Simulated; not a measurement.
One change: `F[C@H]1C[Si@@H]1Br` becomes `B[Si@@H]1C[C@H]1F`.

PBE0-D4/def2-TZVP geometries, multiplicity 1.

Scalar relativity is left out up to krypton.

```
                                          property  `F[C@H]1C[Si@@H]1Br`
              HOMO–LUMO gap (PBE0/def2-TZVPP) / eV                  6.87
  size of the dipole moment (B3LYP/def2-TZVPP) / D                  1.12
size of the dipole moment (ωB97M-V/def2-TZVPP) / D                  1.13
               HOMO energy (B3LYP/def2-TZVPP) / eV                 -7.02
                 HOMO energy (PBE/def2-TZVPP) / eV                 -5.98
               LUMO energy (B3LYP/def2-TZVPP) / eV                 -0.58
```

**Question.** What does the change do to each property? (Estimate.)

**Answer.** The calculation gave: 
```json
{"property": "HOMO–LUMO gap (PBE0/def2-TZVPP) / eV", "`B[Si@@H]1C[C@H]1F`": "4.33", "shift": "-2.54"}
{"property": "size of the dipole moment (B3LYP/def2-TZVPP) / D", "`B[Si@@H]1C[C@H]1F`": "1.38", "shift": "0.26"}
{"property": "size of the dipole moment (ωB97M-V/def2-TZVPP) / D", "`B[Si@@H]1C[C@H]1F`": "1.56", "shift": "0.43"}
{"property": "HOMO energy (B3LYP/def2-TZVPP) / eV", "`B[Si@@H]1C[C@H]1F`": "-6.69", "shift": "0.33"}
{"property": "HOMO energy (PBE/def2-TZVPP) / eV", "`B[Si@@H]1C[C@H]1F`": "-5.91", "shift": "0.07"}
{"property": "LUMO energy (B3LYP/def2-TZVPP) / eV", "`B[Si@@H]1C[C@H]1F`": "-2.73", "shift": "-2.15"}
```

With PBE0 the HOMO rises by 0.34 eV and the LUMO falls by 2.20 eV, so the gap narrows by about 2.54 eV. PBE moves the HOMO by 0.07 eV and ωB97M-V by 0.50 eV. Dipoles are sizes alone; their direction can turn.

B3LYP here is the variant with VWN-RPA as its local correlation; programs differ in this.

Spin–orbit coupling is left out; it splits and shifts lone-pair levels of the heavy atoms by tenths of an eV.

Positive LUMOs are unbound, so they and the gaps depend on the basis.

Wall times of runs on species here (9 to 11 atoms): PBE0-D4/def2-TZVPP single point (2 runs), 2.1 to 2.7 s each; wB97M-V/def2-TZVPP single point (2 runs), 7.5 to 11 s each; PBE0-D4/def2-TZVP relaxation (2 runs), 17 to 36 s each. They ran on 4 threads of Arm Neoverse V1 or Intel Xeon 6975P-C. The hosts were shared with other jobs. The program was a development build.
